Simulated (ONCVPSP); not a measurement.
Pseudopotential generation for Au (Z = 79): ONCV, PBE, fully relativistic.

| Quantity | Value |
| --- | --- |
| Element | gold (Au) |
| Generator | ONCVPSP 4.0.1 |
| Type | optimised norm-conserving Vanderbilt (ONCV) |
| Functional | PBE |
| Relativity | fully relativistic |
| Frozen core | [Xe] 4f14 |
| Valence charge | 11 |
| Reference configuration | 5d10 6s1 |
| Partial waves | 6s: rc 2.25 bohr, ncon 4, nbas 7, qcut 3.3 1/bohr, 2 projectors, debl 1.1 Ha; p scattering state at 0.16 Ha: rc 2.05 bohr, ncon 4, nbas 7, qcut 3.2 1/bohr, 2 projectors, debl 2.4 Ha; 5d: rc 2.20 bohr, ncon 4, nbas 8, qcut 5.7 1/bohr, 1 projector |
| Local potential | polynomial inside 1.30 bohr (lpopt 4, dvloc0 2 Ha) |
| Core correction | none |

Open shells are filled in proportion to 2j + 1.

All-electron outer shells of the reference configuration (PBE, scalar-relativistic, ld1.x):

```json
{"shell": "5p", "level (eV)": "-59.78", "outermost node (bohr)": "0.52", "outermost maximum (bohr)": "0.96"}
{"shell": "5d", "level (eV)": "-6.88", "outermost node (bohr)": "0.56", "outermost maximum (bohr)": "1.21"}
{"shell": "6s", "level (eV)": "-5.76", "outermost node (bohr)": "1.11", "outermost maximum (bohr)": "2.32"}
```

(1) Does the generator finish with these settings?

Answers

(1) No. ONCVPSP 4.0.1 stopped with "ERROR pspot: first pseudo wave function has node, program will stop": the optimised pseudo-wave of the first projector has a node, so the radial equation cannot be inverted for a potential. It happened in the s channel.

Timing: the ONCVPSP run behind this lasted 0.36 s of wall time on one thread (processor not recorded).
